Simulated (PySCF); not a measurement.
SMILES CC(C)[N]C(C)C, doublet (GFN2-xTB optimised geometry):

```
21

C      0.267     0.823     0.000
C     -0.245     0.088    -1.260
C      0.230    -1.368    -1.223
N      0.294     0.727    -2.391
C     -0.534     1.593    -3.127
C      0.262     2.838    -3.531
C     -0.999     0.850    -4.400
H      1.353     0.823     0.000
H     -0.085     1.852     0.000
H     -0.098     0.320     0.891
H     -1.353     0.122    -1.238
H     -0.162    -1.909    -2.080
H     -0.111    -1.852    -0.311
H      1.315    -1.397    -1.263
H     -1.442     1.894    -2.566
H     -0.340     3.478    -4.171
H      1.161     2.537    -4.062
H      0.555     3.396    -2.645
H     -1.588    -0.023    -4.128
H     -0.130     0.525    -4.964
H     -1.604     1.515    -5.011
```

Calculation: PySCF 2.14.0 with unrestricted PBE0/def2-SVP.

Task: What are the frontier orbital energies (α orbitals alone; a β orbital can be the lowest empty one) and the dipole moment?

Result: HOMO-2 -9.09 eV, HOMO-1 -7.24 eV, HOMO -6.56 eV, LUMO 1.72 eV, LUMO+1 2.45 eV; dipole moment 1.16 D.

Meta-Löwdin charges at PBE0/def2-SVP: C1 -0.30, C2 0.04, C3 -0.30, N4 -0.23, C5 0.04, C6 -0.30, C7 -0.30, H8 0.10, H9 0.10, H10 0.10, H11 0.06, H12 0.10, H13 0.10, H14 0.10, H15 0.06, H16 0.10, H17 0.10, H18 0.10, H19 0.10, H20 0.10, H21 0.10.
